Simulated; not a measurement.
**Nudged elastic band run: AlClH₂NO, charge -1**

Input file:

```yaml
crystal:
  periodic: [false, false, false]
  atoms:
    - { symbol: "N", position_ang: [-0.141572, 0.972443, -0.040555] }
    - { symbol: Al, position_ang: [0.280348, -0.75992, 0.266622] }
    - { symbol: O, position_ang: [1.23341, -1.45953, 1.391441] }
    - { symbol: Cl, position_ang: [-0.854913, -1.799469, -1.320578] }
    - { symbol: H, position_ang: [0.220801, 1.751313, 0.495521] }
    - { symbol: H, position_ang: [-0.738074, 1.295164, -0.792451] }
total_charge: -1
basis:
  gaussian: { orbitals: def2-SVP }
hamiltonian:
  xc: pbe0
neb:
  order_check: false
  images: 9
  f_tol: 0.05
  max_iterations: 31
  final_atoms:
    - { symbol: "N", position_ang: [-0.12196544, 0.9744427, -0.05566751] }
    - { symbol: Al, position_ang: [0.28348411, -0.75963911, 0.26388991] }
    - { symbol: O, position_ang: [1.23067566, -1.45936328, 1.39352777] }
    - { symbol: Cl, position_ang: [-0.8582965, -1.79989245, -1.31791909] }
    - { symbol: H, position_ang: [-0.74877698, 1.29359063, -0.7840167] }
    - { symbol: H, position_ang: [0.21487915, 1.75086251, 0.50018562] }
  initial_path:
    images:
      - { positions_ang: [[-0.141572, 0.972443, -0.040555], [0.280348, -0.75992, 0.266622], [1.23341, -1.45953, 1.391441], [-0.854913, -1.799469, -1.320578], [0.220801, 1.751313, 0.495521], [-0.738074, 1.295164, -0.792451]] }
      - { positions_ang: [[-0.14978083, 0.97147542, -0.03749195], [0.27569592, -0.76307399, 0.27640139], [1.17610507, -1.47434598, 1.41981168], [-0.77142538, -1.78138732, -1.35342716], [0.26892557, 1.71874037, 0.29746298], [-0.79952035, 1.3285925, -0.60275694]] }
      - { positions_ang: [[-0.15798966, 0.97050784, -0.03442889], [0.27104384, -0.76622798, 0.28618078], [1.11880014, -1.48916195, 1.44818235], [-0.68793776, -1.76330564, -1.38627632], [0.31705015, 1.68616774, 0.09940496], [-0.8609667, 1.36202099, -0.41306288]] }
      - { positions_ang: [[-0.16619849, 0.96954026, -0.03136584], [0.26639175, -0.76938196, 0.29596017], [1.06149521, -1.50397793, 1.47655303], [-0.60445014, -1.74522396, -1.41912549], [0.36517472, 1.65359511, -0.09865305], [-0.92241306, 1.39544949, -0.22336882]] }
      - { positions_ang: [[-0.17440732, 0.96857268, -0.02830278], [0.26173967, -0.77253595, 0.30573956], [1.00419028, -1.51879391, 1.5049237], [-0.52096252, -1.72714228, -1.45197465], [0.41329929, 1.62102247, -0.29671107], [-0.98385941, 1.42887798, -0.03367476]] }
      - { positions_ang: [[-0.18261615, 0.9676051, -0.02523973], [0.25708759, -0.77568994, 0.31551895], [0.94688535, -1.53360988, 1.53329438], [-0.4374749, -1.7090606, -1.48482381], [0.46142386, 1.58844984, -0.49476909], [-1.04530576, 1.46230648, 0.1560193]] }
      - { positions_ang: [[-0.17048601, 0.96897262, -0.03132529], [0.26236689, -0.77247977, 0.30519314], [1.00364341, -1.51876056, 1.50534106], [-0.52163922, -1.72722697, -1.45144287], [0.2193837, 1.529478, -0.55261861], [-0.79326878, 1.52001769, 0.22485257]] }
      - { positions_ang: [[-0.15835586, 0.97034014, -0.03741084], [0.2676462, -0.76926961, 0.29486734], [1.06040147, -1.50391124, 1.47738773], [-0.60580354, -1.74539334, -1.41806192], [-0.02265647, 1.47050616, -0.61046814], [-0.5412318, 1.57772889, 0.29368583]] }
      - { positions_ang: [[-0.14622572, 0.97170766, -0.0434964], [0.2729255, -0.76605944, 0.28454153], [1.11715954, -1.48906192, 1.44943441], [-0.68996786, -1.76355971, -1.38468098], [-0.26469664, 1.41153432, -0.66831766], [-0.28919482, 1.6354401, 0.3625191]] }
      - { positions_ang: [[-0.13409558, 0.97307518, -0.04958195], [0.27820481, -0.76284927, 0.27421572], [1.1739176, -1.4742126, 1.42148109], [-0.77413218, -1.78172608, -1.35130004], [-0.50673681, 1.35256247, -0.72616718], [-0.03715783, 1.6931513, 0.43135236]] }
      - { positions_ang: [[-0.12196544, 0.9744427, -0.05566751], [0.28348411, -0.75963911, 0.26388991], [1.23067566, -1.45936328, 1.39352777], [-0.8582965, -1.79989245, -1.31791909], [-0.74877698, 1.29359063, -0.7840167], [0.21487915, 1.75086251, 0.50018562]] }
```

Command:

```bash
$ dft run input.yaml --threads 1 --pin off --max-ram 2048MiB --backend cpu --events-out ev --progress --plain --runs-dir out
```

Output, in part (warnings, iteration lines, the closing report on the highest movable image, with atoms numbered from 0):

```
NEB end point (image 0): max|allowed force component| = 3.691e-3 eV/Å (the criterion of neb.relax_end_points is 1.000e-2)
NEB end point (image 10): max|allowed force component| = 2.892e-3 eV/Å (the criterion of neb.relax_end_points is 1.000e-2)
NEB iter   1: max|band force component| = 2.973e1 eV/Å  barrier→ = 5.2817 eV  barrier← = 5.2817 eV  Δτ_max = 0.1992 Å  (286 SCF iters)
NEB iter   2: max|band force component| = 2.256e0 eV/Å  barrier→ = 0.6136 eV  barrier← = 0.6136 eV  Δτ_max = 0.0791 Å  (273 SCF iters)
NEB iter   3: max|band force component| = 1.216e0 eV/Å  barrier→ = 0.3595 eV  barrier← = 0.3595 eV  Δτ_max = 0.1475 Å  (275 SCF iters)
NEB iter   4: max|band force component| = 7.885e-1 eV/Å  barrier→ = 0.3057 eV  barrier← = 0.3057 eV  Δτ_max = 0.2000 Å  (277 SCF iters)
NEB iter   5: max|band force component| = 1.039e0 eV/Å  barrier→ = 0.3442 eV  barrier← = 0.3442 eV  Δτ_max = 0.1007 Å  (277 SCF iters)
NEB iter   6: max|band force component| = 4.780e-1 eV/Å  barrier→ = 0.2681 eV  barrier← = 0.2681 eV  CI = image 5  Δτ_max = 0.1986 Å  (274 SCF iters)
NEB iter   7: max|band force component| = 6.923e-1 eV/Å  barrier→ = 0.2628 eV  barrier← = 0.2628 eV  CI = image 5  Δτ_max = 0.1005 Å  (279 SCF iters)
NEB iter   8: max|band force component| = 1.873e-1 eV/Å  barrier→ = 0.2616 eV  barrier← = 0.2616 eV  CI = image 5  Δτ_max = 0.0185 Å  (274 SCF iters)
NEB iter   9: max|band force component| = 7.354e-2 eV/Å  barrier→ = 0.2614 eV  barrier← = 0.2614 eV  CI = image 5  Δτ_max = 0.0180 Å  (243 SCF iters)
NEB iter  10: max|band force component| = 1.851e-2 eV/Å  barrier→ = 0.2614 eV  barrier← = 0.2614 eV  CI = image 5  Δτ_max = 0.0000 Å  (473 SCF iters)
Total energy: -22673.25868187 eV, -833.2268880720 hartree
Atom 0 at    -0.066321     1.109304     0.197643 Å, force    -0.002904     0.000559     0.001477 eV/Å
Atom 1 at     0.262184    -0.709285     0.350858 Å, force    -0.002239     0.001281    -0.002939 eV/Å
Atom 2 at     0.938476    -1.573169     1.557918 Å, force     0.002335    -0.002256     0.002973 eV/Å
Atom 3 at    -0.468882    -1.639031    -1.526678 Å, force     0.000285    -0.000183    -0.000182 eV/Å
Atom 4 at     0.391681     1.509510    -0.622678 Å, force     0.001726     0.000165    -0.001800 eV/Å
Atom 5 at    -1.057139     1.302672     0.042935 Å, force     0.000797     0.000434     0.000472 eV/Å
Dipole moment:    -0.484199     0.528020    -0.892009 e Å
```

It converged. A vibrational analysis at the climbing image gives one clearly imaginary mode, 249i cm⁻¹: a first-order saddle point. Limits of this set-up: an anion without diffuse functions, the dipole of an ion depends on the origin.

Final band (atoms are numbered from 1 in the order of the input):

```tsv
image	path coordinate (Å)	energy (kcal/mol)	dihedral H6–N1–Al2–Cl4 (°)
0	0.00	0.0	-1
1	0.35	0.7	-1
2	0.70	2.4	10
3	1.05	4.3	24
4	1.41	5.6	40
5	1.76	6.0	58
6	2.11	5.6	77
7	2.46	4.3	98
8	2.81	2.4	121
9	3.16	0.7	146
10	3.51	0.0	179
```

Time of the run: 8.9 min on 1 CPU thread of a shared host.
